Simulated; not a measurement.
Reaction (ligand exchange at the Si–C bond): `C[SiH](C)CO` + `BN[SiH2]C` → `BN([SiH2]C)[SiH](C)C` + CH₃OH

Isolated molecules relaxed with PBE0-D4/def2-TZVP; ΔE leaves out vibrations. CBS: MP2 limit from def2 TZ/QZ plus the TZ coupled-cluster correction, frozen cores. This one scheme is used for every species. DFT in def2-TZVPP. B3LYP here is the variant with VWN-RPA as its local correlation; programs differ in this. One conformer a species, not always the lowest.

`C[SiH](C)CO`:

Z-matrix (Å, degrees):
```
C
Si 1 1.876
H 1 1.094 2 111.7
H 1 1.093 2 110.7 3 -119.1
H 1 1.094 2 111.3 3 121.2
C 2 1.873 1 111.0 3 177.8
C 2 1.894 1 108.9 3 -61.3
H 2 1.491 1 108.7 3 57.1
H 6 1.093 2 111.2 1 179.5
H 6 1.093 2 111.0 1 -60.6
H 6 1.093 2 111.1 1 59.3
O 7 1.425 2 113.5 1 53.1
H 7 1.094 2 109.5 1 171.4
H 7 1.101 2 110.3 1 -72.4
H 12 0.960 7 108.3 2 -57.1
```

`BN[SiH2]C`:

Z-matrix (Å, degrees):
```
Si
N 1 1.750
C 1 1.864 2 111.8
H 1 1.489 2 108.3 3 -120.2
H 1 1.483 2 106.7 3 121.6
B 2 1.397 1 126.8 3 -107.1
H 2 1.011 1 116.6 3 72.0
H 3 1.093 1 110.5 2 -178.9
H 3 1.092 1 110.8 2 61.1
H 3 1.093 1 111.1 2 -59.1
H 6 1.199 2 119.8 1 179.0
H 6 1.198 2 119.0 1 -0.9
```

`BN([SiH2]C)[SiH](C)C`:

Cartesian coordinates in Å:
```
B -1.735 -0.694 1.359
N -0.574 -0.379 0.631
Si 0.574 0.703 1.402
C -0.027 2.465 1.371
Si -0.295 -1.004 -0.992
C 1.122 -2.218 -0.979
C 0.064 0.415 -2.152
H -1.880 -0.240 2.465
H -2.579 -1.404 0.889
H 0.812 0.255 2.798
H 1.858 0.597 0.651
H -0.977 2.554 1.904
H 0.697 3.130 1.850
H -0.177 2.806 0.344
H -1.547 -1.690 -1.405
H 2.050 -1.741 -0.654
H 0.913 -3.051 -0.303
H 1.286 -2.627 -1.979
H -0.766 1.126 -2.169
H 0.210 0.046 -3.171
H 0.971 0.952 -1.861
```

CH₃OH:

```xyz
6

C    -0.149   -0.181   -0.268
O    -0.019    0.326    1.040
H    -1.068   -0.767   -0.294
H     0.683   -0.839   -0.546
H    -0.232    0.615   -1.019
H     0.786    0.845    1.087
```

Is it downhill or uphill in electronic energy at CCSD(T)/CBS, and by how much? (Estimate.)

The calculation gave: Downhill: ΔE = -74.2 kJ/mol.

What do these levels give: r2SCAN-D4, PBE0-D4, B3LYP-D4, ωB97X-V, B2PLYP, PBE0, HF/def2-TZVPP, MP2/def2-TZVPP, CCSD(T)/def2-TZVPP, HF/def2-QZVPP, HF/CBS(def2), MP2/CBS(def2)? (Best estimate.)

Computed: r2SCAN-D4 -68.1, PBE0-D4 -68.3, B3LYP-D4 -72.5, ωB97X-V -69.3, B2PLYP -66.1, PBE0 -59.4, HF/def2-TZVPP -70.9, MP2/def2-TZVPP -78.3, CCSD(T)/def2-TZVPP -73.7, HF/def2-QZVPP -72.1, HF/CBS(def2) -72.3, MP2/CBS(def2) -78.8 kJ/mol.

Largest T1 diagnostic among the species: 0.012.

The D4 term adds −15.0 kJ/mol with B3LYP and −8.9 kJ/mol with PBE0; it sums over pairs of atoms, weighted by their polarisabilities, and B3LYP, whose exchange is more repulsive, gets the larger term. From PBE to PBE0 (25 % exact exchange), in def2-TZVPP and without D4, ΔE moves by −6.5 kJ/mol.

Wall-clock times of runs on species here (6 to 21 atoms): PBE0-D4/def2-TZVPP single point (4 runs), 1.2 to 9 s each on 2 to 4 threads, plus one NVIDIA H100 GPU for one of the runs; r2SCAN-D4/def2-TZVPP single point (4 runs), 2.6 to 8.5 s each on 2 to 4 threads, plus one NVIDIA H100 GPU for one of the runs; wB97X-V/def2-TZVPP single point (4 runs), 4 to 11 s each on 2 to 4 threads, plus one NVIDIA H100 GPU for one of the runs; MP2/def2-QZVPP single point (2 runs), 12 to 45 s each on 4 threads, plus one NVIDIA H100 GPU for one of the runs; PBE0-D4/def2-TZVP relaxation (4 runs), 6 to 52 s each on 2 to 4 threads, plus one NVIDIA H100 GPU for one of the runs; PBE0-D4/def2-TZVP vibrational analysis (2 runs), 29 s to 3.8 min each on 2 threads. They ran on AMD EPYC 7R13 or Arm Neoverse V1 (where recorded). Some hosts and some GPUs were shared, and the program was a development build.
